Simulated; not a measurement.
Values are calculated unless marked as measured or tabulated.
Lu III, 69 electrons, occupied as [Kr] 4d10 4f14 5s1 5p6 6s1 7s1 (not the ground configuration).

Code: a radial shooting solver on a logarithmic mesh with Libxc functionals. Model: scalar-relativistic Kohn-Sham, LDA (Slater exchange, Perdew-Wang correlation), spin-unpolarised, spherical densities, finite nucleus; Fermi nuclear charge, rms radius 5.37 fm.

Energy parts (eV):
| part | energy |
|---|---|
| total | -395902.46 |
| kinetic | 432354.17 |
| electron-nucleus | -973783.49 |
| Hartree | 153426.45 |
| exchange-correlation | -7899.59 |

Orbitals (lengths in bohr, moments of r in powers of bohr; r(90%) holds 90 % of the orbital's charge):
| orbital | occ. | eigenvalue (eV) | <r> | r(90%) | <r^4> |
|---|---|---|---|---|---|
| 1s | 2 | -63200.34 | 0.01934 | 0.0351 | 7.089e-07 |
| 2s | 2 | -10784.27 | 0.08189 | 0.127 | 0.0001083 |
| 2p | 6 | -9497.033 | 0.07294 | 0.119 | 0.00008352 |
| 3s | 2 | -2465.516 | 0.2128 | 0.312 | 0.004039 |
| 3p | 6 | -2079.059 | 0.2124 | 0.318 | 0.004295 |
| 3d | 10 | -1613.578 | 0.1925 | 0.299 | 0.003337 |
| 4s | 2 | -513.3707 | 0.4784 | 0.688 | 0.09732 |
| 4p | 6 | -386.5035 | 0.5083 | 0.740 | 0.1297 |
| 4d | 10 | -220.7942 | 0.5480 | 0.824 | 0.1985 |
| 5s | 1 | -89.3277 | 1.153 | 1.66 | 3.279 |
| 5p | 6 | -58.8679 | 1.343 | 1.96 | 6.340 |
| 4f | 14 | -38.6221 | 0.7042 | 1.20 | 1.079 |
| 6s | 1 | -22.4282 | 2.807 | 4.01 | 111.8 |
| 7s | 1 | -9.4954 | 5.705 | 7.92 | 1754 |

The highest occupied level is 7s at -9.495 eV. The density falls to 0.001 e/bohr^3 at r = 4.38 bohr. The electron density at the nucleus is 1.171e+06 e/bohr^3 (large components only). Summed over all electrons, <r^2> = 74.25 bohr^2, which gives a Langevin (diamagnetic) susceptibility term of -58.8 x 10^-6 cm^3/mol.

Cost: the calculation behind this took 0.15 s of wall time on one thread (processor not recorded).
